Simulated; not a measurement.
C3H9O4Si, charge -1, singlet, at a GFN2-xTB geometry (a state made from the parent by changing its charge) (a gas-phase anion, which may not be bound at this level); R2SCAN/3-21G.

Here is a job for the program.
Input:
```yaml
crystal:
  periodic: [false, false, false]
  atoms:
    - {symbol: C, position_ang: [-0.28071699, 2.27170060, 0.27449872]}
    - {symbol: O, position_ang: [-0.09760462, 1.29720754, -0.68989778]}
    - {symbol: Si, position_ang: [0.05791588, -0.33604541, -0.25867133]}
    - {symbol: O, position_ang: [0.25046970, -1.21306027, -1.50309401]}
    - {symbol: O, position_ang: [-1.24524834, -0.63426799, 0.75526877]}
    - {symbol: C, position_ang: [-2.44777024, -0.79704826, 0.10866932]}
    - {symbol: O, position_ang: [1.23254140, -0.35197576, 0.93919993]}
    - {symbol: C, position_ang: [2.52287744, -0.23933130, 0.47770883]}
    - {symbol: H, position_ang: [-0.36587870, 3.24610308, -0.22545273]}
    - {symbol: H, position_ang: [-1.19256683, 2.09516575, 0.86064947]}
    - {symbol: H, position_ang: [0.56230897, 2.30876910, 0.97763746]}
    - {symbol: H, position_ang: [-2.76528905, 0.13096642, -0.38754502]}
    - {symbol: H, position_ang: [-2.37671790, -1.56670478, -0.66713248]}
    - {symbol: H, position_ang: [-3.21346606, -1.08705624, 0.83898582]}
    - {symbol: H, position_ang: [3.21836406, -0.36828278, 1.31641569]}
    - {symbol: H, position_ang: [2.70036910, 0.74363719, 0.01873827]}
    - {symbol: H, position_ang: [2.73444798, -0.99311638, -0.28797457]}
basis:
  gaussian:
    orbitals: 3-21G.json
hamiltonian:
  xc: r2scan
total_charge: -1
```
The basis file holds 3-21G in the JSON format of the Basis Set Exchange.

Problem. Predict the main parts of the log of this run.

Solution. 
```
Functional definition: r2SCAN
1199 factors; their error is unknown
mean field evaluation 1: about -19207.7486 eV, gradient 6.4e1 eV
mean field evaluation 2: about -19176.5397 eV, gradient 1.3e2 eV
mean field evaluation 4: about -19215.1671 eV, gradient 7.0e0 eV
mean field evaluation 8: about -19215.2529 eV, gradient 3.1e-1 eV
mean field evaluation 16: about -19215.1260 eV, gradient 1.7e-4 eV
a density is far from that of the atoms, so the factors are made again for it
1152 factors; integrals over basis functions are off by at most 8.7e-5 eV
mean field -19215.12400607 eV, -706.1427827443 hartree, gradient 1.4e-5 eV, S^2 0.000000; 0 other end points of the search recorded, 0 dependent functions left out
reference -19215.12401436 eV, -706.1427830488 hartree; 37, 37 occupied and 57, 57 virtual orbitals, 1152 factors
Total energy: -19215.12401436 eV, -706.1427830488 hartree
```
